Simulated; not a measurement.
Basis sets compared for fac-CrCl3(py)3 (C₁₅H₁₅Cl₃CrN₃). Charge 0, multiplicity 4. Geometry PBE-D4/def2-SVP. The program on 4 threads of AMD EPYC 7R13 on a shared host and a share (37 GiB) of an NVIDIA H100 80GB HBM3; times are rough, and most runs start from earlier orbitals.

```xyz
37

C     0.7500    1.0610    1.1235
C     1.2610    1.8373    2.1697
C     2.1508    2.8767    1.8615
C     2.4913    3.0951    0.5189
C     1.9377    2.2743   -0.4710
C     0.0243   -2.7414   -0.5051
C     0.3574   -3.8719    0.2511
C     1.5552   -3.8740    0.9777
C     2.3826   -2.7448    0.8999
C     1.9754   -1.6558    0.1224
C    -1.9647    1.5835   -0.3741
C    -3.2209    1.8670    0.1711
C    -4.2105    0.8737    0.1554
C    -3.9042   -0.3596   -0.4335
C    -2.6215   -0.5624   -0.9577
Cl   -0.6134   -1.3278   -3.2999
Cl   -0.1043    2.0320   -2.8989
Cl    2.4601   -0.0686   -2.5543
Cr    0.3170    0.0882   -1.7746
N     1.0797    1.2730   -0.1676
N     0.8033   -1.6412   -0.5531
N    -1.6558    0.3783   -0.9056
H     0.0485    0.2355    1.3182
H     0.9614    1.6238    3.2057
H     2.5730    3.5082    2.6581
H     3.1842    3.8976    0.2281
H     2.1609    2.3904   -1.5418
H    -0.8625   -2.7225   -1.1539
H    -0.3148   -4.7419    0.2488
H     1.8497   -4.7488    1.5774
H     3.3486   -2.7040    1.4235
H     2.6184   -0.7759   -0.0201
H    -1.1821    2.3513   -0.4426
H    -3.4168    2.8656    0.5874
H    -5.2101    1.0670    0.5738
H    -4.6521   -1.1622   -0.5081
H    -2.3566   -1.4766   -1.5098
```

Single mean-field runs in def2-SVP, def2-TZVP are fitted with def2-universal-jkfit. Another isomer (quartet) lies 0.58 eV lower at PBE0-D4/def2-TZVP; other spin states weren't run for this one.

Binding counts from free atoms (C triplet, Cl doublet, Cr septet, N quartet, H doublet) in the same basis, without a counterpoise term.

```
           level  functions  energy (Eh)  HOMO (eV)  LUMO (eV)  binding per atom (eV)  wall time
 PBE-D4/def2-SVP        412   -3167.4085      -4.47      -2.85                   5.02        6 s
PBE0-D4/def2-SVP        412   -3167.5806      -6.27      -2.02                   4.88      4.9 s
```

Question: Estimate the rows for PBE-D4/def2-TZVP (with forces), PBE0-D4/def2-TZVP.

Answer: 
```csv
level,functions,energy (Eh),HOMO (eV),LUMO (eV),binding per atom (eV),wall time
PBE-D4/def2-TZVP (with forces),804,-3168.8209,-4.64,-3.00,4.94,11 s
PBE0-D4/def2-TZVP,804,-3168.9779,-6.54,-2.12,4.80,11 s
```
